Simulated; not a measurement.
Reactions of `NCBF`.

Gas-phase electronic energies from the program, PBE0-D4/def2-TZVP geometries. CCSD(T)/CBS adds triple-zeta CCSD(T) − MP2 to the extrapolated MP2 energy (def2 sets, frozen cores). This one scheme is used for every species. Functionals use def2-TZVPP. Triplets are unrestricted, without spin–orbit coupling. For Br, Ge outer-core shells are correlated without core-valence functions, which leaves a few kJ/mol of doubt a bond. Scalar relativity is left out up to krypton. Each species was taken in one conformer, which may not be the lowest.

| reaction | CCSD(T)/CBS(def2) (eV) |
| --- | --- |
| `NCBF` + HBr → `NCBBr` + H–F | 0.49 |
| `NCBF` + `[NH2][GeH2][OH]` → `[NH2][GeH2][O]BF` + CH₃NH₂ | ? |
| `NCBF` + CH₃OH → `COBF` + CH₃NH₂ | -1.54 |
| `NCBF` + `CC` → `CCBCN` + H–F | 1.50 |
| `NCBF` → `NBF` + `[CH2]` (triplet) | ? |
| `NCBF` + NH₃ → `NBCN` + H–F | 0.14 |
| `NCBF` + H₂O → `OCBF` + NH₃ | ? |
| `NCBF` + `C=C(N)[SiH3]` → `C=C([SiH3])NBF` + CH₃NH₂ | -1.36 |
| `NCBF` + `OCS` → `FBOCS` + CH₃NH₂ | -1.55 |
| `NCBF` + `C[Si](C)(C)O` → `C[Si](C)(C)OBF` + CH₃NH₂ | -1.58 |

**Question.** Fill in the missing values. (An estimate is asked.)

**Answer.** The calculation gave: `NCBF` + `[NH2][GeH2][OH]` → `[NH2][GeH2][O]BF` + CH₃NH₂: -1.65 eV; `NCBF` → `NBF` + `[CH2]` (triplet): +2.74 eV; `NCBF` + H₂O → `OCBF` + NH₃: +0.19 eV.

Largest T1 diagnostic: 0.013, for `FBOCS`.

Wall times of runs on species here: PBE0-D4/def2-TZVP vibrational analysis (18 runs), 0.8 s to 5.4 min each. They ran on 2 to 4 threads of various AMD EPYC, Arm Neoverse and Intel Xeon processors (where recorded), plus one NVIDIA H100 GPU for one of the runs. Some shared hosts and GPUs; development build.
